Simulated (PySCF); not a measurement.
## A series of tetrahedral complexes of Co(II)

All values are computed with PySCF: state-averaged CASSCF of the d shell with SC-NEVPT2, spin-free X2C, triple-zeta basis on the metal and double-zeta on the ligands, mean-field spin-orbit coupling; DFT geometries.

```json
{"complex": "[CoCl4]2-", "point group": "Td", "M–L / Å": "2.29", "L–M–L / °": "109", "solvent": "water"}
{"complex": "[CoF4]2-", "point group": "Td", "M–L / Å": "1.93", "L–M–L / °": "109", "solvent": "water"}
{"complex": "[Co(SH)4]2-", "point group": "S4", "M–L / Å": "2.35", "L–M–L / °": "107–114", "solvent": "water"}
{"complex": "[CoI4]2-", "point group": "Td", "M–L / Å": "2.65", "L–M–L / °": "109", "solvent": "water"}
{"complex": "[Co(NCO)4]2-", "point group": "C1", "M–L / Å": "1.97", "L–M–L / °": "109", "solvent": "water"}
{"complex": "[CoBr4]2-", "point group": "Td", "M–L / Å": "2.43", "L–M–L / °": "109", "solvent": "water"}
```

Rank by 10Dq at CASSCF level, lowest first.
A. [CoI4]2-
B. [CoF4]2-
C. [CoCl4]2-
D. [Co(NCO)4]2-
E. [Co(SH)4]2-
F. [CoBr4]2-

A (1812 cm⁻¹), F (2213 cm⁻¹), C (2537 cm⁻¹), E (3062 cm⁻¹), B (3379 cm⁻¹), D (3856 cm⁻¹).

What are the ground states and moments?


```
     complex  shell  ground state (NEVPT2)  total orbital splitting (CASSCF fit) / cm⁻¹  μeff(300 K) / μB
   [CoCl4]2-     d7                    4A2                                         2537              4.68
    [CoF4]2-     d7                    4A2                                         3379              4.56
 [Co(SH)4]2-     d7          4B (from 4A2)                                         4280              4.56
    [CoI4]2-     d7                    4A2                                         1812              4.82
[Co(NCO)4]2-     d7               4A2-like                                         3880              4.48
   [CoBr4]2-     d7                    4A2                                         2213              4.73
```

In [Co(SH)4]2-, [Co(NCO)4]2- the symmetry is lower than cubic, so the total splitting isn't 10Dq alone: it holds the effect of the lower symmetry too.

Cost: 6 timed runs behind this (inputs of 5 to 13 atoms) needed 6 to 47 s of wall time each (median 14 s), on one thread of various AMD EPYC, Arm Neoverse and Intel Xeon processors. The hosts were shared with other jobs.
